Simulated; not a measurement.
Cu(py)(CF3) (C6H5CuF3N). The state is a singlet with charge 0. Geometry PBE-D4/def2-SVP, basis def2-TZVP.

```xyz
16

Cu    0.362   -1.791   -0.190
N    -0.014    0.081    0.011
C    -0.113    0.641    1.241
C    -0.386    1.999    1.427
C    -0.565    2.818    0.302
C    -0.462    2.239   -0.972
C    -0.187    0.872   -1.076
H     0.034   -0.035    2.098
H    -0.457    2.405    2.447
H    -0.782    3.890    0.416
H    -0.594    2.838   -1.885
H    -0.097    0.380   -2.057
C     0.736   -3.678   -0.396
F     2.080   -3.979   -0.434
F     0.218   -4.221   -1.552
F     0.227   -4.459    0.620
```

| run | HOMO (eV) | LUMO (eV) |
| --- | --- | --- |
| A | -6.31 | -2.36 |
| B | -6.19 | -2.42 |
| C | -5.12 | -3.13 |
| D | -5.02 | -3.24 |
| E | -7.67 | -1.36 |
| F | -8.56 | -0.34 |

**Question.** The runs used CAM-B3LYP, PBE, PBE0, r2SCAN, r2SCAN0, ωB97X-V. Estimate which is which.

**Answer.** A r2SCAN0 (25 % exact exchange); B PBE0 (25 % exact exchange); C r2SCAN (0 % exact exchange); D PBE (0 % exact exchange); E CAM-B3LYP (range-separated); F ωB97X-V (range-separated). Exact exchange lowers occupied and raises empty levels; among semilocal functionals meta-GGAs tend to open the gap a little, and such runs are hard to tell apart. The gap grows from 1.78 eV (PBE) to 8.22 eV (ωB97X-V). The restricted singlet is unstable towards broken spin symmetry in Hartree–Fock (as tested in another run); at r2SCAN0-D4/def2-TZVP, PBE0-D4/def2-TZVP, r2SCAN-D4/def2-TZVP, PBE-D4/def2-TZVP and others this wasn't settled.

Run times: 6 timed runs behind this (inputs of 16 atoms) took 3.4 to 5.5 s of wall time each (median 4.2 s), on one NVIDIA H100 GPU, with 2 threads of AMD EPYC 7R13. For example: PBE0-D4/def2-TZVP single point, 3.4 s; r2SCAN0-D4/def2-TZVP single point, 3.4 s; PBE-D4/def2-TZVP single point, 4.3 s; r2SCAN-D4/def2-TZVP single point, 5.5 s. Each time covers all that its run computed. The hosts and some GPUs were shared, so the times are rough. The program was a development build.
